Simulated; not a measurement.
Starting geometry of a relaxation: [TiCl3(OSiH3)]+ (intended: bonds 3 Cl–Ti, 3 H–Si, 1 O–Si, 1 O–Ti), every atom displaced at random, sigma 0.10 A.

```xyz
9

Ti    -0.9703     0.8988     0.6710
Cl    -0.7908     3.0432     0.8527
Cl    -0.4344     0.3119     2.7931
Cl    -2.9282     0.3160     0.5088
O      0.2870     0.1132    -0.5875
Si     1.1501    -0.9788    -0.8488
H      1.9063    -1.0113    -0.0028
H      1.5990    -0.5450    -2.4272
H      0.1812    -2.1480    -0.9594
```
Charge +1, spin multiplicity 2.

Question: Where does a relaxation with PBE0/def2-TZVP, unrestricted as run take it?

Answer: After 33 energy evaluations the energy has fallen by 87.3 kcal/mol and the molecule keeps its bonds. The Ti1···Si6 distance across the bridging O, short enough at the start to pass the distance test below though not a real bond, lengthens (3.21 → 3.51 Å). The end point (Cs): minimum.

Final geometry:
```xyz
9

Ti    -1.0872     0.8977     0.9422
Cl    -0.4287     2.9317     0.7083
Cl    -0.9241     0.2153     2.9583
Cl    -3.0492     0.5807     0.1635
O      0.1716     0.0010    -0.1325
Si     1.2199    -0.8634    -1.0378
H      2.5752    -0.9214    -0.4537
H      1.0434    -0.6475    -2.4883
H      0.4791    -2.1941    -0.6601
```

Another start of this set ends 3.86 kcal/mol lower at this level (same bonds; that end against this one: O–Ti 1.70 against 1.88 Å; Cl–Ti 2.13/2.27 against 2.13/2.15 Å; sorted bond angles differing by up to 39°, perhaps another electronic state; C1). At the end point <S²> = 0.76. The multiplicity was held at 2; other spin states were not compared, and one may lie lower. Bonds are judged by distance (1.2 times the sum of covalent radii, 1.32 for bridging hydrogen, 1.5 where pieces are held stiffly; atoms across a flat four-ring of two O, N, S or halogen bridges, and doubly bridged s-block atoms, are not joined).
